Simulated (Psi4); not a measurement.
C₃H₁₂AsIn, charge +1, doublet, geometry from GFN2-xTB (such geometries of metal compounds can be far from the true shape) (a state made from the parent by changing its charge; the spin is typed, not shown lowest) (all electrons, no relativity). Base run: CAM-B3LYP/STO-3G run with Psi4.

Psi4 was given this input:
```
memory 2 GB

molecule {
1 2
In   -0.01769784    0.36759363    0.89775129
C     2.18799080    1.16977293    0.70122461
H     2.76210586    0.42379118    1.23999753
H     2.22758861    2.15105131    1.16173724
H     2.39608785    1.18612194   -0.36408780
C    -0.98582131   -1.25084585    2.09430197
H    -1.95685272   -1.46855813    1.64932627
H    -1.10815503   -0.91613224    3.12349966
H    -0.34276915   -2.13023535    2.05762486
C    -0.68393802    2.39536661   -0.09689251
H    -0.51177652    3.17973777    0.63233389
H    -1.73740560    2.22377920   -0.29208272
H    -0.09121499    2.51145826   -0.99882864
As   -0.10355377   -1.05252541   -1.83875029
H     0.55474527   -2.35296501   -2.13200987
H     0.36386285   -0.46921095   -3.12825232
H    -1.38113689   -1.50334922   -2.45211569
}

set {
  basis sto-3g
  reference uks
  scf_type pk
}

energy('cam-b3lyp')
print_variables()
```

Each row names what was changed in the base input (with any setting that the change needs).

```json
[
 {"change": "base", "ΔE vs base (mEh)": "0.000", "SCF cycles": "11", "grid points": "361529", "basis functions": "72", "outcome": "converged"},
 {"change": "diis_max_vecs = 3", "ΔE vs base (mEh)": "0.000", "SCF cycles": "14", "grid points": "361529", "basis functions": "72", "outcome": "converged"},
 {"change": "damping_percentage = 50", "ΔE vs base (mEh)": "-", "SCF cycles": "-", "grid points": "-", "basis functions": "72", "outcome": "not converged"},
 {"change": "guess = sap", "ΔE vs base (mEh)": "0.000", "SCF cycles": "13", "grid points": "361529", "basis functions": "72", "outcome": "converged"},
 {"change": "guess = core", "ΔE vs base (mEh)": "0.000", "SCF cycles": "15", "grid points": "361529", "basis functions": "72", "outcome": "converged"},
 {"change": "guess = gwh", "ΔE vs base (mEh)": "0.000", "SCF cycles": "15", "grid points": "361529", "basis functions": "72", "outcome": "converged"},
 {"change": "basis_guess = sto-3g", "ΔE vs base (mEh)": "0.000", "SCF cycles": "1", "grid points": "361529", "basis functions": "72", "outcome": "converged"},
 {"change": "dft_pruning_scheme = robust", "ΔE vs base (mEh)": "-0.001", "SCF cycles": "11", "grid points": "253577", "basis functions": "72", "outcome": "converged"},
 {"change": "cholesky_tolerance = 1e-6 (with scf_type cd)", "ΔE vs base (mEh)": "-", "SCF cycles": "-", "grid points": "-", "basis functions": "-", "outcome": "input refused"},
 {"change": "guess = sapgau", "ΔE vs base (mEh)": "0.000", "SCF cycles": "11", "grid points": "361529", "basis functions": "72", "outcome": "converged"},
 {"change": "dft_pruning_scheme = treutler", "ΔE vs base (mEh)": "-0.033", "SCF cycles": "11", "grid points": "207113", "basis functions": "72", "outcome": "converged"},
 {"change": "puream = true", "ΔE vs base (mEh)": "0.000", "SCF cycles": "11", "grid points": "361529", "basis functions": "72", "outcome": "converged"}
]
```

Open shells are given as the SCF converged; they aren't shown to be the lowest states, and a large step between rows can be another state.

- cholesky_tolerance = 1e-6 (with scf_type cd): ended with `psi4.driver.p4util.exceptions.ValidationError: SCF: SCF_TYPE (CD) not supported for range-separated functionals, plese use SCF_TYPE = 'DF' to automatically select the correct JK build.`
